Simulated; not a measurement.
Reactions of CH$_{8}$BGeN, SMILES `B[CH2][GeH2][NH2]`.

Calculated with an electronic-structure code (gas phase, PBE0-D4/def2-TZVP geometries, no zero-point term in ΔE). CCSD(T)/CBS is the MP2 limit (def2-TZVPP, def2-QZVPP) plus CCSD(T) − MP2 in def2-TZVPP, frozen cores. This one scheme is used for every species. For Ge outer-core shells are correlated without core-valence functions, which leaves a few kJ/mol of doubt a bond. Scalar relativity is left out up to krypton. Each species was taken in one conformer, which may not be the lowest.

Problem. Order these by ΔE at CCSD(T)/CBS, lowest first. (Estimate.)
A. `B[CH2][GeH2][NH2]` + `[NH2][GeH2][NH2]` → `[NH2][GeH2][NH][GeH2][NH2]` + `BC`
B. `B[CH2][GeH2][NH2]` + HCl → `[NH2][GeH2][CH2]Cl` + BH₃
C. `B[CH2][GeH2][NH2]` + `[AlH2][GeH3]` → `B[CH2][AlH][GeH3]` + `[NH2][GeH3]`
D. `B[CH2][GeH2][NH2]` + H–F → `[NH2][GeH2][F]` + `BC`
E. `B[CH2][GeH2][NH2]` + `[SiH3][GeH3]` → `B[CH2][GeH2][SiH3]` + `[NH2][GeH3]`

Solution. D (-64.2 kJ/mol), C (-28.6 kJ/mol), A (-19.1 kJ/mol), E (+6.3 kJ/mol), B (+101.3 kJ/mol).

Largest T1 diagnostic: 0.012, for `B[CH2][AlH][GeH3]`.

Wall times of runs on species here: PBE0-D4/def2-TZVP vibrational analysis (9 runs), 1.2 to 51 s each. They ran on 2 threads of AMD EPYC 7R13 (where recorded). Some shared hosts; development build.
